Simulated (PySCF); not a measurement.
Isomers of C6H9N.

All values: PBE0/def2-SVPD (PySCF) at GFN2-xTB geometries, gas phase, one conformer each. Core orbitals are frozen in the response; Δα² is half the sum of the squared differences of the principal polarisabilities.

Question: Rank by HOMO energy, lowest first.
A. `[H]/[N:7]=[CH:6]/[CH2:5][C:3]([CH:2]=[CH2:1])=[CH2:4]` with C1–C2–C3–C4 175°, C2–C3–C5–C6 75°, C3–C5–C6–N7 -124°
B. `[CH2:1]=[CH:2][N:3]1[CH2:4][CH:5]=[CH:6][CH2:7]1` with C1–C2–N3–C4 -10°
C. `[H]/[N:7]=[CH:6]/[CH:5]=[CH:4]\[CH:3]=[CH:2]/[CH3:1]` with C2–C3–C4–C5 180°, C4–C5–C6–N7 180°
D. `[CH2:1]=[CH:2][CH2:3][C@H:4]([CH3:5])[C:6]#[N:7]` with C1–C2–C3–C4 120°, C2–C3–C4–C5 -65°
E. `CC1=CC=CN1C`
F. `[CH2:1]=[CH:2][C@H:3]1[CH2:4][CH2:5][CH:6]=[N:7]1` with C1–C2–C3–C4 118°

Answer: D (-7.99 eV), F (-7.32 eV), A (-6.86 eV), C (-6.61 eV), E (-5.74 eV), B (-5.48 eV).

Question: Rank by mean static polarisability, highest first.
A. `[CH2:1]=[CH:2][N:3]1[CH2:4][CH:5]=[CH:6][CH2:7]1` with C1–C2–N3–C4 -10°
B. `[NH2:1][C@@H:2]1[CH:3]=[CH:4][C@H:5]2[CH2:6][C@@H:7]12` with H–N1–C2–C3 179° and 60°
C. `[CH3:1]/[N:2]=[CH:3]/[C:4]1=[CH:5][CH2:6][CH2:7]1` with N2–C3–C4–C5 179°
D. `[CH:1]1=[N:2][C@@H:3]1[CH:4]1[CH2:5][CH2:6][CH2:7]1` with N2–C3–C4–C5 93°, C1–N2–C3–C4 109°, C3–C4–C5–C6 128°, C4–C5–C6–C7 -9°, C5–C6–C7–C4 9°
E. `[H]/[N:7]=[CH:6]/[CH:5]=[CH:4]\[CH:3]=[CH:2]/[CH3:1]` with C2–C3–C4–C5 180°, C4–C5–C6–N7 180°
F. `c1cc(C)n(C)c1`

Answer: E (14.17 Å³), C (12.54 Å³), A (11.75 Å³), F (11.33 Å³), B (10.81 Å³), D (10.52 Å³).

Question: Rank by dipole moment, highest first.
A. `[CH2:1]=[CH:2][N:3]1[CH2:4][CH:5]=[CH:6][CH2:7]1` with C1–C2–N3–C4 -10°
B. `[CH2:1]=[CH:2][C@H:3]1[CH2:4][CH2:5][CH:6]=[N:7]1` with C1–C2–C3–C4 118°
C. `[CH3:1]/[N:2]=[CH:3]/[C:4]1=[CH:5][CH2:6][CH2:7]1` with N2–C3–C4–C5 179°
D. `[NH2:1][C@@H:2]1[CH:3]=[CH:4][C@H:5]2[CH2:6][C@@H:7]12` with H–N1–C2–C3 179° and 60°
E. `[CH2:1]=[CH:2][CH2:3][C@H:4]([CH3:5])[C:6]#[N:7]` with C1–C2–C3–C4 120°, C2–C3–C4–C5 -65°
F. `[H]/[N:7]=[CH:6]/[CH:5]=[CH:4]\[CH:3]=[CH:2]/[CH3:1]` with C2–C3–C4–C5 180°, C4–C5–C6–N7 180°

Answer: E (4.08 D), F (2.93 D), B (2.22 D), A (1.84 D), D (1.53 D), C (1.22 D).

All values together:

| SMILES | μ (D) | HOMO (eV) | LUMO (eV) | α (Å³) | Δα (Å³) |
| --- | --- | --- | --- | --- | --- |
| N[C@@H]1C=C[C@H]2C[C@@H]12 | 1.53 | -6.84 | 0.22 | 10.81 | 2.76 |
| [H]/N=C/C=C\C=C/C | 2.93 | -6.61 | -1.65 | 14.17 | 15.25 |
| C=CC[C@H](C)C#N | 4.08 | -7.99 | -0.20 | 11.15 | 5.07 |
| C1=N[C@@H]1C1CCC1 | 2.20 | -7.42 | -0.63 | 10.52 | 3.41 |
| [H]/N=C/C[C@H](C)C#C | 1.34 | -7.31 | -0.13 | 11.52 | 4.56 |
| Cc1cccn1C | 2.24 | -5.74 | 0.61 | 11.33 | 5.17 |
| C=CN1CC=CC1 | 1.84 | -5.48 | 0.21 | 11.75 | 5.85 |
| C/N=C/C1=CCC1 | 1.22 | -6.91 | -1.08 | 12.54 | 9.10 |
| [H]/N=C/CC(=C)C=C | 1.67 | -6.86 | -1.03 | 12.21 | 6.82 |
| C=C[C@H]1CCC=N1 | 2.22 | -7.32 | -0.22 | 11.25 | 5.74 |

Conformers: `[NH2:1][C@@H:2]1[CH:3]=[CH:4][C@H:5]2[CH2:6][C@@H:7]12` with H–N1–C2–C3 179° and 60°; `[H]/[N:7]=[CH:6]/[CH:5]=[CH:4]\[CH:3]=[CH:2]/[CH3:1]` with C2–C3–C4–C5 180°, C4–C5–C6–N7 180°; `[CH2:1]=[CH:2][CH2:3][C@H:4]([CH3:5])[C:6]#[N:7]` with C1–C2–C3–C4 120°, C2–C3–C4–C5 -65°; `[CH:1]1=[N:2][C@@H:3]1[CH:4]1[CH2:5][CH2:6][CH2:7]1` with N2–C3–C4–C5 93°, C1–N2–C3–C4 109°, C3–C4–C5–C6 128°, C4–C5–C6–C7 -9°, C5–C6–C7–C4 9°; `[H]/[N:7]=[CH:6]/[CH2:5][C@@H:3]([C:2]#[CH:1])[CH3:4]` with C2–C3–C5–C6 63°, C3–C5–C6–N7 123°; `[CH2:1]=[CH:2][N:3]1[CH2:4][CH:5]=[CH:6][CH2:7]1` with C1–C2–N3–C4 -10°; `[CH3:1]/[N:2]=[CH:3]/[C:4]1=[CH:5][CH2:6][CH2:7]1` with N2–C3–C4–C5 179°; `[H]/[N:7]=[CH:6]/[CH2:5][C:3]([CH:2]=[CH2:1])=[CH2:4]` with C1–C2–C3–C4 175°, C2–C3–C5–C6 75°, C3–C5–C6–N7 -124°; `[CH2:1]=[CH:2][C@H:3]1[CH2:4][CH2:5][CH:6]=[N:7]1` with C1–C2–C3–C4 118°.

Cost: 10 timed runs behind this (TDDFT PBE0/def2-SVPD; inputs of 16 atoms) took 24 to 93 s of wall time each (median 44 s), on one thread of various Arm Neoverse and Intel Xeon processors (where recorded). Some hosts were shared, so the times are rough.
